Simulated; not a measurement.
Basis sets compared for Mo(C(OH)H)(CO)5 (C6H2MoO6). Charge 0, multiplicity 1. Geometry r2SCAN-D4/def2-SVP. The program on 4 threads of Intel Xeon on a shared host; times are rough, and most runs start from earlier orbitals.

```xyz
15

Mo   -0.114    0.253    0.342
C     0.654   -0.743   -1.331
O     0.188   -1.864   -1.855
H     1.535   -0.380   -1.908
H     0.699   -2.150   -2.632
C    -0.844    1.268    1.994
O    -1.255    1.827    2.911
C    -0.210   -1.535    1.348
O    -0.270   -2.547    1.891
C    -0.023    2.009   -0.714
O     0.038    2.990   -1.313
C    -2.018   -0.126   -0.324
O    -3.079   -0.357   -0.703
C     1.808    0.583    0.974
O     2.891    0.770    1.319
```

In the def2 sets Mo takes a core potential; there is no spin–orbit coupling.

Binding counts from free atoms (Mo septet, C triplet, O triplet, H doublet) in the same basis, without a counterpoise term.

```json
{"level": "PBE-D4/def2-SVP", "functions": "209", "energy (Eh)": "-748.3022", "HOMO (eV)": "-5.46", "LUMO (eV)": "-3.10", "binding per atom (eV)": "5.82", "wall time": "7 s"}
{"level": "PBE0-D4/def2-SVP", "functions": "209", "energy (Eh)": "-748.2041", "HOMO (eV)": "-6.39", "LUMO (eV)": "-2.27", "binding per atom (eV)": "5.46", "wall time": "12 s"}
```

Task: Estimate the rows for PBE-D4/def2-TZVP, PBE0-D4/def2-TZVP (with forces).

Result: 
```
                          level  functions  energy (Eh)  HOMO (eV)  LUMO (eV)  binding per atom (eV)  wall time
               PBE-D4/def2-TZVP        424    -749.1131      -5.63      -3.28                   5.73       19 s
PBE0-D4/def2-TZVP (with forces)        424    -749.0158      -6.49      -2.40                   5.38       56 s
```
